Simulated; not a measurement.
Np57+, 36 electrons, occupied as [Kr].

Method: scalar-relativistic Kohn-Sham, exchange-only LDA, spin-polarised, spherical densities, point nucleus; computed with a radial shooting solver on a logarithmic mesh with Libxc functionals.

Energy parts (eV):
part                   energy
total              -712376.90
kinetic             855130.99
electron-nucleus  -1684943.18
Hartree             126427.52
exchange             -8992.24

Orbitals (lengths in bohr, moments of r in powers of bohr; r(max) is where P^2 peaks):
orbital  occ.  eigenvalue (eV)    r(max)
1s          2        -122377.5  0.007960
2s          2        -25595.63   0.04747
2p          6        -21734.54   0.04070
3s          2        -8761.588    0.1336
3p          6        -7683.163    0.1363
3d         10        -6801.060    0.1110
4s          2        -4169.833    0.2829
4p          6        -3770.142    0.2971

The highest occupied level is 4p at -3770.1 eV. The density falls to 0.001 e/bohr^3 at r = 0.79 bohr. For comparison, the ionisation energy in NIST's Atomic Spectra Database is 3718 eV (theoretical). In exact Kohn-Sham theory the highest level is minus the ionisation energy; the functional's error, spin-orbit coupling or QED terms that a run lacks, the filling of open shells and the uncertainty of a tabulated value can all part the two. Summed over all electrons, <r^2> = 1.229 bohr^2, which gives a Langevin (diamagnetic) susceptibility term of -0.973 x 10^-6 cm^3/mol.

Beside tabulated values, note that scalar-relativistic runs lack spin-orbit coupling.

Cost: the calculation behind this needed 0.19 s on one thread (processor not recorded).
